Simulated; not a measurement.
Reactions of `C[SiH2]C(F)Br`.

Isolated molecules relaxed with PBE0-D4/def2-TZVP; ΔE leaves out vibrations. CCSD(T)/CBS is the MP2 limit (def2-TZVPP, def2-QZVPP) plus CCSD(T) − MP2 in def2-TZVPP, frozen cores. This one scheme is used for every species, atoms too. No spin–orbit coupling; open shells (•) take unrestricted orbitals. Spin–orbit coupling would lower the free atoms: a little for C, F, Si; clearly for Br. For Br, Ge outer-core shells are correlated without core-valence functions, so the limit isn't a true one: a few kJ/mol of doubt a bond, and 10 to 20 or more in all where bonds break to atoms. Scalar relativity is left out up to krypton. One conformer a species, not always the lowest.

**Question.** Order these by ΔE at CCSD(T)/CBS, lowest first. (An estimate is asked.)
A. `C[SiH2]C(F)Br` + HCl → `FC(Cl)Br` + `C[SiH3]`
B. `C[SiH2]C(F)Br` + `CBS[SiH3]` → `CBS[SiH2]C` + `FC([SiH3])Br`
C. `C[SiH2]C(F)Br` → Br• + 2 C• + F• + 6 H• + Si•
D. `C[SiH2]C(F)Br` + `C[NH][GeH3]` → `C[N](C)[GeH3]` + `FC([SiH3])Br`
E. `C[SiH2]C(F)Br` → `FC([SiH3])Br` + `[CH2]` (triplet)
F. `C[SiH2]C(F)Br` → `FCC([SiH3])Br`
G. `C[SiH2]C(F)Br` → `FC[SiH2]CBr`
H. `C[SiH2]C(F)Br` → `C[SiH2]Br` + `[CH]F`

**Answer.** B (+0.8 kJ/mol), G (+17.0 kJ/mol), F (+25.7 kJ/mol), A (+61.0 kJ/mol), D (+75.0 kJ/mol), H (+235.6 kJ/mol), E (+484.5 kJ/mol), C (+3781.0 kJ/mol).

Largest T1 diagnostic: 0.018, for `[CH]F`.

Wall-clock times of runs on species here (2 to 14 atoms): PBE0-D4/def2-TZVPP single point (14 runs), 0.2 to 9 s each; PBE0-D4/def2-TZVP vibrational analysis (10 runs), 1.5 s to 4.5 min each. They ran on 2 to 4 threads of various AMD EPYC and Arm Neoverse processors (where recorded). Some hosts were shared, so the times are rough. The program was a development build.
